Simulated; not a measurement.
Lr VI, 98 electrons, occupied as [Rn] 5f12.

Method: scalar-relativistic Kohn-Sham, PBE, spin-polarised, spherical densities, finite nucleus; open shells are filled with parallel spins first (spin-orbit coupling, left out, can overturn this in heavy ions); Fermi nuclear charge, rms radius 5.95 fm (estimated from 0.836 A^(1/3) + 0.57 fm); computed with a radial shooting solver on a logarithmic mesh with Libxc functionals.

Energy parts (hartree):
total: -37486.4425
kinetic: 46599.3874
electron-nucleus: -96986.5657
Hartree: 13480.4050
exchange-correlation: -579.6692

Orbitals (lengths in bohr, moments of r in powers of bohr):
orbital,occ.,eigenvalue (hartree),<1/r>
1s down,1,-5652.519,153.0
1s up,1,-5652.519,153.0
2s up,1,-1107.968,36.15
2s down,1,-1107.968,36.15
2p up,3,-878.1467,27.99
2p down,3,-878.1462,27.99
3s up,1,-291.2581,13.14
3s down,1,-291.2449,13.14
3p up,3,-229.0311,10.90
3p down,3,-229.0167,10.90
3d up,5,-184.2568,9.952
3d down,5,-184.2454,9.952
4s up,1,-80.63400,5.762
4s down,1,-80.62566,5.761
4p up,3,-60.40718,4.889
4p down,3,-60.40039,4.889
4d up,5,-43.34061,4.402
4d down,5,-43.33288,4.402
4f up,7,-26.42444,4.061
4f down,7,-26.41190,4.061
5s up,1,-20.71024,2.686
5s down,1,-20.67264,2.688
5p up,3,-14.15794,2.263
5p down,3,-14.11096,2.265
5d up,5,-8.20952,1.912
5d down,5,-8.15730,1.914
6s up,1,-4.82847,1.172
6s down,1,-4.78821,1.169
6p up,3,-3.19530,0.9252
6p down,3,-3.16780,0.9206
5f up,7,-2.74404,1.415
5f down,5,-2.69436,1.412

The highest occupied level is 5f down at -73.317 eV. The spin density at the nucleus is -9.09 e/bohr^3 (1s 0.02, 2s -2.32, 3s -16.25, 4s 15.14, 5s -46.02, 6s 40.34). Summed over all electrons, <r^2> = 40.39 bohr^2, which gives a Langevin (diamagnetic) susceptibility term of -32 x 10^-6 cm^3/mol. The density falls to 0.001 e/bohr^3 at r = 2.96 bohr.

Cost: the calculation behind this took 0.36 s (wall time) on one thread (processor not recorded).
